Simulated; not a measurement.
The fermium ion Fm4+, configuration [Rn] 5f10 (the NIST ground configuration). Method: Dirac Kohn-Sham, BLYP, spin-unpolarised, spherical densities, point nucleus; open shells fill j = l - 1/2 first; computed with a radial shooting solver on a logarithmic mesh with Libxc functionals.

Normalised radial functions P(r) = r R(r) (large component), r in bohr:

| r | 5d3/2 | 5d5/2 |
|---|---|---|
| 0.00104 | 0.0001 | 0.0000 |
| 0.001398 | 0.0003 | 0.0001 |
| 0.001865 | 0.0005 | 0.0001 |
| 0.002507 | 0.0009 | 0.0003 |
| 0.003344 | 0.0017 | 0.0007 |
| 0.004496 | 0.0034 | 0.0016 |
| 0.005996 | 0.0066 | 0.0036 |
| 0.008062 | 0.0130 | 0.0079 |
| 0.01075 | 0.0250 | 0.0168 |
| 0.01446 | 0.0485 | 0.0353 |
| 0.01928 | 0.0899 | 0.0698 |
| 0.02592 | 0.1621 | 0.1330 |
| 0.03457 | 0.2693 | 0.2319 |
| 0.04648 | 0.4108 | 0.3701 |
| 0.062 | 0.5353 | 0.5046 |
| 0.08336 | 0.5474 | 0.5476 |
| 0.1112 | 0.3225 | 0.3680 |
| 0.1495 | -0.1756 | -0.0954 |
| 0.1994 | -0.6761 | -0.6129 |
| 0.268 | -0.7271 | -0.7442 |
| 0.3575 | -0.0805 | -0.1826 |
| 0.4806 | 0.8880 | 0.7741 |
| 0.6411 | 1.3755 | 1.3331 |
| 0.8619 | 1.1242 | 1.1605 |
| 1.15 | 0.5764 | 0.6314 |
| 1.546 | 0.1801 | 0.2117 |
| 2.061 | 0.0341 | 0.0437 |
| 2.771 | 0.0031 | 0.0045 |
| 3.696 | 0.0001 | 0.0002 |
| 4.97 | 0.0000 | 0.0000 |

5d3/2: eigenvalue -192.33 eV, 2 radial nodes at r = 0.136, 0.367 bohr, <r> = 0.725 bohr, 90 % of the charge inside 1.05 bohr. 5d5/2: eigenvalue -177.90 eV, 2 radial nodes at r = 0.142, 0.379 bohr, <r> = 0.753 bohr, 90 % of the charge inside 1.09 bohr.

Cost: the run behind this took 0.35 s on one thread (processor not recorded).
